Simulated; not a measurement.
C2H7BZn can be A, `B[CH](C)[ZnH]`, or B, `B[CH2][Zn][CH3]`.

Calculated with an electronic-structure code (gas phase, PBE0-D4/def2-TZVP geometries, no zero-point term in ΔE). CCSD(T)/CBS is the MP2 limit (def2-TZVPP, def2-QZVPP) plus CCSD(T) − MP2 in def2-TZVPP, frozen cores. DFT in def2-TZVPP. B3LYP here is the variant with VWN-RPA as its local correlation; programs differ in this. Scalar relativity is left out up to krypton. One conformer a species, not always the lowest.

Problem. Which is lower in electronic energy at CCSD(T)/CBS, and by how much? (Best estimate.)

Solution. Computed: B, by 10.9 kcal/mol.

Problem. Give E(B) − E(A) in kcal/mol with HF/def2-TZVPP, r2SCAN-D4, B3LYP, ωB97M-V, PBE0-D4, MP2/def2-TZVPP, CCSD(T)/def2-TZVPP. (Best estimate.)

Solution. The program gave: HF/def2-TZVPP -10.4, r2SCAN-D4 -10.0, B3LYP -11.2, ωB97M-V -10.0, PBE0-D4 -9.4, MP2/def2-TZVPP -11.6, CCSD(T)/def2-TZVPP -10.2. None reverses the order clearly.

Largest T1 diagnostic: 0.014.

The D4 term adds +1.3 kcal/mol with B3LYP and +0.7 kcal/mol with PBE0; it sums over pairs of atoms, weighted by their polarisabilities, and B3LYP, whose exchange is more repulsive, gets the larger term.

Wall times of runs on species here (11 atoms): PBE0-D4/def2-TZVPP single point (2 runs), 2.3 to 3.4 s each; PBE0-D4/def2-TZVP relaxation (2 runs), 17 to 29 s each. They ran on 4 threads of Arm Neoverse V2 or Intel Xeon Platinum 8488C. The hosts were shared with other jobs. The program was a development build.
